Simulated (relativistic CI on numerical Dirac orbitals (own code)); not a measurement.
**Line list: Electric-dipole lines, Bk LII**

Computed by Dirac-Coulomb-Breit CI, KLI orbitals optimised for each configuration, a model potential for QED, unscaled Slater integrals (own radial code, finite nucleus).

Configurations in the expansion (outside the closed core [Ar] 3d10): 4s²4p⁶4d¹⁰, 4s²4p⁶4d⁹4f, 4s²4p⁵4d¹⁰4f, 4s4p⁶4d¹⁰4f, 4s²4p⁶4d⁹5s, 4s²4p⁶4d⁹5p, 4s²4p⁶4d⁹5d, 4s²4p⁵4d¹⁰5s, 4p⁶4d¹⁰4f², 4p⁶4d⁹4f³, 4p⁵4d¹⁰4f³, 4p⁶4d⁹4f²5s, 4p⁶4d⁹4f²5p, 4p⁶4d⁹4f²5d. Double excitations out of closed p, d and f shells are left out; levels of such configurations are missing from the list, as are those of other unlisted configurations, and high levels can miss mixing partners. These lack a partner that the ground configuration has and come out too high: 4s²4p⁵4d¹⁰5s.

| λ vac (nm) | Lower | Upper | A (s⁻¹) | log gf | S velocity/length |
| --- | --- | --- | --- | --- | --- |
| 0.99875 | 4s²4p⁶4d¹⁰ ¹S0 [1] | 4s²4p⁵4d¹⁰5s ¹P°1 [55] | 1.50e+13 | -0.17 | 0.92 |
| 1.1123 | 4s²4p⁶4d¹⁰ ¹S0 [1] | 4s²4p⁶4d⁹5p ¹P°1 [44] | 1.08e+13 | -0.22 | 0.97 |
| 1.1948 | 4s²4p⁶4d¹⁰ ¹S0 [1] | 4s²4p⁶4d⁹5p ³D°1 [37] | 8.30e+12 | -0.27 | 0.92 |
| 1.8601 | 4s²4p⁶4d⁹4f ³F°2 [15] | 4s²4p⁵4d¹⁰4f ³F2 [39] | 6.12e+12 | 0.20 | 0.92 |
| 1.8694 | 4s²4p⁶4d⁹4f ³D°2 [17] | 4s²4p⁵4d¹⁰4f ³D3 [40] | 5.47e+12 | 0.30 | 0.93 |
| 1.8756 | 4s²4p⁶4d⁹4f ³H°5 [18] | 4s²4p⁵4d¹⁰4f ³G4 [41] | 9.64e+12 | 0.66 | 0.93 |
| 1.8770 | 4s²4p⁶4d⁹5s ³D2 [33] | 4s²4p⁵4d¹⁰5s ³P°1 [75] | 1.39e+13 | 0.34 | 0.89 |
| 1.8774 | 4s²4p⁶4d⁹4f ³H°4 [14] | 4s²4p⁵4d¹⁰4f ³G3 [38] | 1.00e+13 | 0.57 | 0.93 |
| 1.8819 | 4s²4p⁶4d⁹4f ³G°3 [16] | 4s²4p⁵4d¹⁰4f ³F2 [39] | 4.87e+12 | 0.11 | 0.92 |
| 1.8925 | 4s²4p⁶4d⁹4f ³G°4 [20] | 4s²4p⁵4d¹⁰4f ³G4 [41] | 4.42e+12 | 0.33 | 0.95 |
| 1.8951 | 4s²4p⁶4d⁹4f ³F°3 [19] | 4s²4p⁵4d¹⁰4f ³D3 [40] | 5.65e+12 | 0.33 | 0.95 |
| 1.8994 | 4s²4p⁶4d⁹4f ³G°4 [20] | 4s²4p⁵4d¹⁰4f ³D3 [40] | 4.20e+12 | 0.20 | 0.93 |
| 1.9091 | 4s²4p⁶4d⁹4f ³G°3 [16] | 4s²4p⁵4d¹⁰4f ³G3 [38] | 4.13e+12 | 0.20 | 0.96 |
| 2.2182 | 4s²4p⁵4d¹⁰4f ¹F3 [27] | 4s4p⁶4d¹⁰4f ¹F°3 [59] | 3.59e+12 | 0.27 | 0.96 |
| 2.2221 | 4s²4p⁵4d¹⁰4f ³G5 [26] | 4s4p⁶4d¹⁰4f ³F°4 [58] | 6.01e+12 | 0.60 | 0.96 |
| 2.2239 | 4s²4p⁵4d¹⁰4f ³G4 [23] | 4s4p⁶4d¹⁰4f ³F°3 [51] | 6.16e+12 | 0.50 | 0.95 |
| 2.2463 | 4s²4p⁵4d¹⁰4f ¹D2 [29] | 4s4p⁶4d¹⁰4f ¹F°3 [59] | 3.19e+12 | 0.23 | 0.98 |
| 2.2617 | 4s²4p⁵4d¹⁰4f ³F4 [28] | 4s4p⁶4d¹⁰4f ³F°4 [58] | 2.77e+12 | 0.28 | 0.96 |
| 2.8457 | 4s²4p⁶4d¹⁰ ¹S0 [1] | 4s²4p⁶4d⁹4f ¹P°1 [21] | 1.03e+13 | 0.58 | 0.71 |
| 3.3471 | 4s²4p⁶4d⁹4f ¹D°2 [9] | 4s²4p⁵4d¹⁰4f ¹D2 [29] | 1.05e+12 | -0.05 | 0.84 |
| 3.4223 | 4s²4p⁶4d⁹4f ³F°4 [10] | 4s²4p⁵4d¹⁰4f ³F4 [28] | 8.67e+11 | 0.14 | 0.90 |
| 3.4398 | 4s²4p⁶4d⁹4f ³H°5 [4] | 4s²4p⁵4d¹⁰4f ³G4 [23] | 2.13e+12 | 0.53 | 0.87 |
| 3.4427 | 4s²4p⁶4d⁹4f ³H°6 [8] | 4s²4p⁵4d¹⁰4f ³G5 [26] | 2.06e+12 | 0.60 | 0.88 |
| 3.4462 | 4s²4p⁶4d⁹4f ³F°3 [6] | 4s²4p⁵4d¹⁰4f ³F3 [25] | 7.65e+11 | -0.02 | 0.90 |
| 3.4463 | 4s²4p⁶4d⁹5s ³D3 [30] | 4s²4p⁵4d¹⁰5s ³P°2 [53] | 2.81e+12 | 0.40 | 0.80 |
| 3.4469 | 4s²4p⁶4d⁹4f ³D°2 [5] | 4s²4p⁵4d¹⁰4f ³D2 [24] | 1.00e+12 | -0.05 | 0.90 |
| 3.4471 | 4s²4p⁶4d⁹4f ³G°5 [11] | 4s²4p⁵4d¹⁰4f ³F4 [28] | 1.54e+12 | 0.39 | 0.87 |
| 3.4545 | 4s²4p⁶4d⁹4f ³P°1 [3] | 4s²4p⁵4d¹⁰4f ³D1 [22] | 1.10e+12 | -0.23 | 0.88 |
| 3.4549 | 4s²4p⁶4d⁹4f ³G°4 [7] | 4s²4p⁵4d¹⁰4f ³F3 [25] | 1.69e+12 | 0.33 | 0.88 |
| 3.4690 | 4s²4p⁶4d⁹4f ³F°4 [10] | 4s²4p⁵4d¹⁰4f ¹F3 [27] | 9.96e+11 | 0.10 | 0.87 |
| 3.4867 | 4s²4p⁶4d⁹4f ³F°3 [6] | 4s²4p⁵4d¹⁰4f ³D2 [24] | 1.17e+12 | 0.03 | 0.88 |
| 3.5053 | 4s²4p⁶4d⁹4f ³D°3 [12] | 4s²4p⁵4d¹⁰4f ¹F3 [27] | 1.01e+12 | 0.12 | 0.91 |
| 3.5073 | 4s²4p⁶4d¹⁰ ¹S0 [1] | 4s²4p⁶4d⁹4f ³D°1 [13] | 7.13e+11 | -0.40 | 0.66 |
| 3.5434 | 4s²4p⁶4d⁹4f ³G°5 [11] | 4s²4p⁵4d¹⁰4f ³G5 [26] | 4.28e+11 | -0.05 | 0.93 |
| 4.4242 | 4s²4p⁶4d⁹5p ³F°3 [35] | 4s²4p⁶4d⁹5d ³F3 [57] | 1.06e+12 | 0.34 | 0.99 |
| 4.4299 | 4s²4p⁶4d⁹5p ³P°2 [34] | 4s²4p⁶4d⁹5d ³D2 [56] | 1.48e+12 | 0.34 | 0.99 |
| 4.4626 | 4s²4p⁶4d⁹5p ³F°2 [36] | 4s²4p⁶4d⁹5d ³G3 [66] | 1.85e+12 | 0.59 | 1.01 |
| 4.4733 | 4s²4p⁶4d⁹5p ³F°3 [35] | 4s²4p⁶4d⁹5d ³G4 [54] | 1.85e+12 | 0.70 | 1.02 |
| 5.2001 | 4s²4p⁶4d⁹5s ³D3 [30] | 4s²4p⁶4d⁹5p ³D°3 [45] | 6.38e+11 | 0.26 | 1.01 |
| 5.2940 | 4s²4p⁶4d⁹5s ³D2 [33] | 4s²4p⁶4d⁹5p ³F°3 [48] | 1.10e+12 | 0.51 | 1.01 |
| 5.2960 | 4s²4p⁶4d⁹5s ³D3 [30] | 4s²4p⁶4d⁹5p ³F°4 [42] | 1.10e+12 | 0.62 | 1.01 |
| 5.3100 | 4s²4p⁶4d⁹5s ¹D2 [31] | 4s²4p⁶4d⁹5p ¹D°2 [43] | 8.31e+11 | 0.24 | 1.00 |
| 7.9017 | 4s²4p⁶4d⁹5p ³D°3 [45] | 4s²4p⁶4d⁹5d ³F4 [64] | 3.38e+11 | 0.45 | 1.00 |
| 7.9060 | 4s²4p⁶4d⁹5p ³F°3 [48] | 4s²4p⁶4d⁹5d ³G4 [71] | 4.56e+11 | 0.58 | 1.00 |
| 7.9085 | 4s²4p⁶4d⁹5p ³F°4 [42] | 4s²4p⁶4d⁹5d ³G5 [61] | 4.56e+11 | 0.67 | 1.00 |

Terms are leading LS components. Brackets give the number of a level in order of energy, since labels repeat. The list gives strong lines, with weight on those to low levels, among the lowest 200 of 2548 levels, so that lines to higher ones, which can be the strongest, are missing. Levels whose partners in the same complex of configurations lie outside the list can be far off, and so can their lines. Rates are taken at the computed energies, electric ones in the length gauge. A velocity-to-length ratio far from 1 marks an uncertain rate.

At this charge energies of transitions that change n are usually good to better than 1 %, and those within a shell (Δn = 0) to a few per cent.

**Question.** From the table, what is the radiative lifetime of 4s²4p⁵4d¹⁰4f ³D3?

**Answer.** The listed rates from this level add up to about 1.53e+13 s⁻¹, 99 % of its decay; with all channels τ = 6.43e-14 s.

LS names give the leading component of a level, which can be under half, so a name can repeat, a term be missing and a line seem to break the LS rules.

Cost: the run behind this took 1.7 s (wall time) on one thread of Intel Xeon 6975P-C (Granite Rapids). The host was shared with other jobs, which can slow a run.
